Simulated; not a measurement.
Reactions of `N[SiH2]C(F)F`.

Calculated with an electronic-structure code (gas phase, PBE0-D4/def2-TZVP geometries, no zero-point term in ΔE). CCSD(T)/CBS is the MP2 limit (def2-TZVPP, def2-QZVPP) plus CCSD(T) − MP2 in def2-TZVPP, frozen cores. This one scheme is used for every species, atoms too. For atomizations the MP2-based limit and the directly extrapolated one differ by several kJ/mol either way, and by 10 to 25 for some Ge, Se and Sn compounds, so smaller differences from it don't rank the levels. DFT in def2-TZVPP. No spin–orbit coupling; open shells (•) take unrestricted orbitals. Spin–orbit coupling would lower the free atoms: a little for C, F, Si. def2 core potentials past Kr. For Te outer-core shells are correlated without core-valence functions, so the limit isn't a true one: a few kJ/mol of doubt a bond, and 10 to 20 or more in all where bonds break to atoms. Each species was taken in one conformer, which may not be the lowest.

```tsv
reaction	ωB97X-V (kJ/mol)	ωB97M-V (kJ/mol)
`N[SiH2]C(F)F` + `CCO` → `CCO[SiH2]N` + `FCF`	-134	-135
`N[SiH2]C(F)F` → `F[C]F` + `N[SiH3]`	251	243
`N[SiH2]C(F)F` + `O[SiH2][SiH3]` → `N[SiH2]O[SiH2][SiH3]` + `FCF`	-155	-156
`N[SiH2]C(F)F` + `BO` → `BO[SiH2]N` + `FCF`	-127	-127
`N[SiH2]C(F)F` + H₂Te → `N[SiH2]C(F)[TeH]` + H–F	-18	-24
`N[SiH2]C(F)F` → `FC(F)N[SiH3]`	-9	-7
`N[SiH2]C(F)F` + H₂O → `O[SiH2]C(F)F` + NH₃	-42	-41
`N[SiH2]C(F)F` → C• + 2 F• + 5 H• + N• + Si•	3520	3513
`N[SiH2]C(F)F` + `C=N` → `C=NC(F)[SiH2]N` + H–F	-36	-38
`N[SiH2]C(F)F` → `F[CH]F`• + `N[SiH2]`•	352	358
```

(1) Give the CCSD(T)/CBS values in the same order. (Estimate.)

Largest T1 diagnostic: 0.017, for `F[C]F`.

Results:

(1) The program gave: -139, 248, -159, -132, -46, -4, -39, 3500, -48, 358 kJ/mol.

Wall-clock times of runs on species here (2 to 14 atoms): PBE0-D4/def2-TZVPP single point (21 runs), 0.15 to 7 s each on 2 to 4 threads, plus one NVIDIA H100 GPU for 2 of the runs; CCSD(T)/def2-QZVPP single point (9 runs), 0.75 to 49 s each on 2 to 4 threads, plus one NVIDIA H100 GPU for one of the runs. They ran on various AMD EPYC and Arm Neoverse processors (where recorded). Some hosts and some GPUs were shared with other jobs. The program was a development build.
